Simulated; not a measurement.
Species: Th IV. Configuration: [Hg] 5f1 6p5 7s1 (not the ground configuration).

Calculated with a radial shooting solver on a logarithmic mesh with Libxc functionals: Dirac Kohn-Sham, revPBE, spin-unpolarised, spherical densities, finite nucleus; open shells fill j = l - 1/2 first; Fermi nuclear charge, rms radius 5.7848 fm.

Energy parts (hartree):
| part | energy |
|---|---|
| total | -26520.5498 |
| kinetic | 32070.8914 |
| electron-nucleus | -67989.1685 |
| Hartree | 9856.9257 |
| exchange-correlation | -459.1985 |

Orbitals (lengths in bohr, moments of r in powers of bohr; <r^-3> diverges for s and p1/2):
[
 {"orbital": "1s1/2", "occ.": "2", "eigenvalue (hartree)": "-4031.003", "<r^2>": "0.0002787", "<r^-3>": "-"},
 {"orbital": "2s1/2", "occ.": "2", "eigenvalue (hartree)": "-747.4071", "<r^2>": "0.004120", "<r^-3>": "-"},
 {"orbital": "2p1/2", "occ.": "2", "eigenvalue (hartree)": "-720.8414", "<r^2>": "0.002849", "<r^-3>": "-"},
 {"orbital": "2p3/2", "occ.": "4", "eigenvalue (hartree)": "-594.7006", "<r^2>": "0.004017", "<r^-3>": "32620"},
 {"orbital": "3s1/2", "occ.": "2", "eigenvalue (hartree)": "-187.8862", "<r^2>": "0.02664", "<r^-3>": "-"},
 {"orbital": "3p1/2", "occ.": "2", "eigenvalue (hartree)": "-175.6747", "<r^2>": "0.02397", "<r^-3>": "-"},
 {"orbital": "3p3/2", "occ.": "4", "eigenvalue (hartree)": "-146.7844", "<r^2>": "0.03013", "<r^-3>": "8014"},
 {"orbital": "3d3/2", "occ.": "4", "eigenvalue (hartree)": "-127.0567", "<r^2>": "0.02267", "<r^-3>": "1422"},
 {"orbital": "3d5/2", "occ.": "6", "eigenvalue (hartree)": "-121.1265", "<r^2>": "0.02432", "<r^-3>": "1108"},
 {"orbital": "4s1/2", "occ.": "2", "eigenvalue (hartree)": "-47.82809", "<r^2>": "0.1243", "<r^-3>": "-"},
 {"orbital": "4p1/2", "occ.": "2", "eigenvalue (hartree)": "-42.33651", "<r^2>": "0.1243", "<r^-3>": "-"},
 {"orbital": "4p3/2", "occ.": "4", "eigenvalue (hartree)": "-34.89214", "<r^2>": "0.1524", "<r^-3>": "2086"},
 {"orbital": "4d3/2", "occ.": "4", "eigenvalue (hartree)": "-26.03728", "<r^2>": "0.1530", "<r^-3>": "345.1"},
 {"orbital": "4d5/2", "occ.": "6", "eigenvalue (hartree)": "-24.65980", "<r^2>": "0.1621", "<r^-3>": "262.0"},
 {"orbital": "4f5/2", "occ.": "6", "eigenvalue (hartree)": "-13.04564", "<r^2>": "0.1588", "<r^-3>": "63.47"},
 {"orbital": "4f7/2", "occ.": "8", "eigenvalue (hartree)": "-12.69450", "<r^2>": "0.1635", "<r^-3>": "59.57"},
 {"orbital": "5s1/2", "occ.": "2", "eigenvalue (hartree)": "-11.14597", "<r^2>": "0.5458", "<r^-3>": "-"},
 {"orbital": "5p1/2", "occ.": "2", "eigenvalue (hartree)": "-9.05323", "<r^2>": "0.5974", "<r^-3>": "-"},
 {"orbital": "5p3/2", "occ.": "4", "eigenvalue (hartree)": "-7.35224", "<r^2>": "0.7339", "<r^-3>": "474.5"},
 {"orbital": "5d3/2", "occ.": "4", "eigenvalue (hartree)": "-4.28240", "<r^2>": "0.9529", "<r^-3>": "63.61"},
 {"orbital": "5d5/2", "occ.": "6", "eigenvalue (hartree)": "-4.03296", "<r^2>": "1.013", "<r^-3>": "47.65"},
 {"orbital": "6s1/2", "occ.": "2", "eigenvalue (hartree)": "-2.50981", "<r^2>": "2.624", "<r^-3>": "-"},
 {"orbital": "6p1/2", "occ.": "2", "eigenvalue (hartree)": "-1.90315", "<r^2>": "3.239", "<r^-3>": "-"},
 {"orbital": "6p3/2", "occ.": "3", "eigenvalue (hartree)": "-1.60743", "<r^2>": "4.035", "<r^-3>": "81.27"},
 {"orbital": "5f5/2", "occ.": "1", "eigenvalue (hartree)": "-0.96895", "<r^2>": "2.743", "<r^-3>": "4.754"},
 {"orbital": "5f7/2", "occ.": "0", "eigenvalue (hartree)": "-0.94415", "<r^2>": "2.859", "<r^-3>": "4.372"},
 {"orbital": "6d3/2", "occ.": "0", "eigenvalue (hartree)": "-0.88156", "<r^2>": "7.244", "<r^-3>": "7.547"},
 {"orbital": "6d5/2", "occ.": "0", "eigenvalue (hartree)": "-0.85209", "<r^2>": "7.687", "<r^-3>": "5.665"},
 {"orbital": "7s1/2", "occ.": "1", "eigenvalue (hartree)": "-0.82325", "<r^2>": "12.43", "<r^-3>": "-"},
 {"orbital": "7p1/2", "occ.": "0", "eigenvalue (hartree)": "-0.66058", "<r^2>": "16.23", "<r^-3>": "-"},
 {"orbital": "7p3/2", "occ.": "0", "eigenvalue (hartree)": "-0.59963", "<r^2>": "19.31", "<r^-3>": "17.35"}
]

The highest occupied level is 7s1/2 at -22.402 eV. The configuration is held as typed, so some empty levels lie below it. The electron density at the nucleus is 5.22e+06 e/bohr^3. The density falls to 0.001 e/bohr^3 at r = 4.33 bohr.

The calculation behind this took 0.3 s of wall time on one thread (processor not recorded).
